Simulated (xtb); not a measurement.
xtb input (GFN2-xTB):

```bash
xtb mol.xyz --gfn 2 --sp --chrg 1 --uhf 1
```
mol.xyz:
```
18

C     -2.70778772    -0.65331949    -0.41539753
C     -1.51786384     0.02619302     0.25576849
C     -0.22219759    -0.14557627    -0.53232133
C      0.98703306     0.50905786     0.11748509
C      2.23678266     0.40636272    -0.74563050
O      1.18322608    -0.13906207     1.38025596
H     -2.53896246    -1.72815321    -0.51728319
H     -3.62389518    -0.51484834     0.16171872
H     -2.88139227    -0.25097478    -1.41688892
H     -1.37701651    -0.37489594     1.26099599
H     -1.72515330     1.09499536     0.37544002
H     -0.34348373     0.27515692    -1.53569584
H     -0.00499949    -1.21142007    -0.66028572
H      0.75794647     1.57068965     0.29089279
H      3.09429360     0.86933129    -0.25016683
H      2.09298835     0.91360591    -1.70194669
H      2.47820626    -0.64063580    -0.93893946
H      1.94986002     0.25333868     1.81068604
```

End of the output:

```
     3   6 C    3.933 --     2 C    1.005     4 C    1.001    12 H    0.928
                            13 H    0.920
     4   6 C    3.877 --     6 O    1.027     3 C    1.001     5 C    0.947
                            14 H    0.863
     5   6 C    3.905 --    16 H    0.974    15 H    0.974     4 C    0.947
                            17 H    0.941
     6   8 O    2.049 --     4 C    1.027    18 H    0.868
     7   1 H    0.942 --     1 C    0.913
     8   1 H    0.982 --     1 C    0.964
     9   1 H    0.934 --     1 C    0.889
    10   1 H    0.911 --     2 C    0.853
    11   1 H    0.925 --     2 C    0.891
    12   1 H    0.966 --     3 C    0.928
    13   1 H    0.944 --     3 C    0.920
    14   1 H    0.913 --     4 C    0.863
    15   1 H    0.990 --     5 C    0.974
    16   1 H    0.990 --     5 C    0.974
Note: The following floating-point exceptions are signalling: IEEE_UNDERFLOW_FLAG IEEE_DENORMAL
normal termination of xtb
    17   1 H    0.965 --     5 C    0.941
    18   1 H    0.884 --     6 O    0.868
 ---------------------------------------------------------------------------

Topologies differ in total number of bonds
Writing topology from bond orders to xtbtopo.mol

molecular dipole:
                 x           y           z       tot (Debye)
 q only:       -0.270       0.336      -0.247
   full:       -0.091       0.525      -0.182       1.431
molecular quadrupole (traceless):
                xx          xy          yy          xz          yz          zz
 q only:       13.218       5.217      -7.666       2.507       1.940      -5.552
  q+dip:       12.621       5.201      -6.491       3.552       2.578      -6.129
   full:       13.068       5.396      -7.121       3.504       2.541      -5.948

           -------------------------------------------------
          | TOTAL ENERGY              -20.382615007524 Eh   |
          | GRADIENT NORM               0.052780230246 Eh/α |
          | HOMO-LUMO GAP              11.965759435005 eV   |
           -------------------------------------------------

------------------------------------------------------------------------
------------------------------------------------------------------------
 total:
 SCF:
```
